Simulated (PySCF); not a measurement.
The vertical singlet excitations below were computed for one of the candidates. The calculation used TDDFT PBE0/def2-SVPD, vertical, gas phase, core orbitals frozen in the response in PySCF. Geometries: GFN2-xTB, one conformer each.

```csv
state,E (eV),f
S1,3.81,0.033
S2,4.26,0.0012
S3,4.49,0.036
S4,5.11,0.017
S5,5.87,0.613
S6,6.21,0.0011
S7,6.33,0.077
S8,6.47,0.0083
```

Triplets computed (Tamm–Dancoff): 2.34, 3.64, 4.01 eV.

Orbital energies (eV): HOMO-3 -8.65, HOMO-2 -8.11, HOMO-1 -7.96, HOMO -7.16, LUMO -2.46, LUMO+1 -0.76, LUMO+2 0.65.

Question: Which candidate is it?
A. `O=C1OCC=C1CF`
B. `O=CO[C@@H]1C=C[C@@H]1F`
C. `C=CC1=C(C)OC=P1`
D. `C=CC1=C[P@H](=O)C=C1`

Answer: D. Its S1, at 3.81 eV, is the lowest among the candidates; the nearest of the others has S1 at 4.54 eV. S1 is HOMO→LUMO (83%), HOMO-2→LUMO (14%). Löwdin shares by element: HOMO carbon 67% or more (atoms not listed hold the other 33%); LUMO carbon 61% or more (atoms not listed hold the other 39%). At the same level the other candidates give, for their lowest levels:
- `C=Cc1pcoc1C`: 4.54 eV (f 0.074); 5.20 eV (f 0.035); 5.42 eV (f 0.100); 5.73 eV (f 0.012); 5.89 eV (f 0.416); T1 3.18 eV; HOMO -6.48, LUMO -1.04 eV
- `O=C1OCC=C1CF`: 5.05 eV (f 0.000); 6.33 eV (f 0.298); 6.75 eV (f 0.006); 7.59 eV (f 0.001); 7.59 eV (f 0.000); T1 4.05 eV; HOMO -8.33, LUMO -1.48 eV
- `O=CO[C@@H]1C=C[C@@H]1F`: 5.92 eV (f 0.003); 6.47 eV (f 0.039); 6.82 eV (f 0.006); 7.00 eV (f 0.007); 7.37 eV (f 0.043); T1 4.39 eV; HOMO -8.20, LUMO -0.77 eV

Conformer computed: `[CH2:1]=[CH:2][C:3]1=[CH:4][P@H:5](=[O:6])[CH:7]=[CH:8]1`: C1–C2–C3–C4 -172°.

Run times: 4 timed runs behind this (TDDFT PBE0/def2-SVPD; inputs of 13 to 15 atoms) took 24 to 72 s of wall time each, on one thread of Arm Neoverse V1 or Arm Neoverse V2 (where recorded). Some hosts were shared with other jobs, which can slow a run.
